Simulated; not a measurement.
`FC[O][GaH][F]` → `[CH]F` + `[OH][GaH][F]` at 600 K and 1 bar (formal loss of a carbene).

Computed with an electronic-structure code on PBE0-D4/def2-TZVP structures; ΔE is electronic, products minus reactants. CCSD(T)/CBS adds triple-zeta CCSD(T) − MP2 to the extrapolated MP2 energy (def2 sets, frozen cores). This one scheme is used for every species. For Ga outer-core shells are correlated without core-valence functions, which leaves a few kJ/mol of doubt a bond. Scalar relativity is left out up to krypton. Each species was taken in one conformer, which may not be the lowest. Close contacts that the SMILES don't draw, and that count in the energies: Ga···F 2.19 Å in `FC[O][GaH][F]`.

| species | CCSD(T)/CBS energy (Eh) | H − E (kJ/mol) | S (J/(mol·K)) |
| --- | --- | --- | --- |
| `FC[O][GaH][F]` | -2238.61289 | 167.7 | 419.6 |
| `[CH]F` | -138.29972 | 54.0 | 249.2 |
| `[OH][GaH][F]` | -2100.17635 | 96.3 | 342.0 |

H − E and S are ideal-gas, rigid-rotor, harmonic terms from PBE0-D4/def2-TZVP, for one conformer and one mirror image of each species. 1 Eh = 2625.50 kJ/mol, R = 8.31446 J/(mol·K).

Q: By hand: ΔE, ΔH, ΔS and ΔG.

A: ΔE = (-138.29972) + (-2100.17635) − (-2238.61289) = 0.13682 Eh = 359.2 kJ/mol. Δ(H − E) = 54.0 + 96.3 − 167.7 = -17.4, so ΔH = 341.8 kJ/mol. ΔS = 249.2 + 342.0 − 419.6 = 171.6 J/(mol·K). ΔG = 341.8 − 600 × (171.6)/1000 = 238.8 kJ/mol.

Q: By hand: the equilibrium constant, and the temperature at which ΔG would vanish if ΔH and ΔS stayed fixed.

A: log₁₀ K = −ΔG/(RT ln 10) = -20.8. ΔG = 0 at ΔH/ΔS = 1992 K.

The number of gas molecules changes by +1, which sets the sign of ΔS. A doubt of 5 kJ/mol in ΔE shifts log₁₀ K by 0.4 here. Other conformers and mirror images would add mixing entropy, several J/(mol·K) or more a flexible species. These are equilibria of isolated gas molecules and say nothing of rates. Largest T1 diagnostic: 0.018 (customary marks: 0.02 for closed shells, 0.045 for open ones).

Wall times of runs on species here (3 to 8 atoms): PBE0-D4/def2-TZVP relaxation (3 runs), 6 to 35 s each; PBE0-D4/def2-TZVP vibrational analysis (3 runs), 5.5 to 66 s each. They ran on 2 to 4 threads of Intel Xeon 6975P-C (where recorded). Some hosts were shared, and the program was a development build.
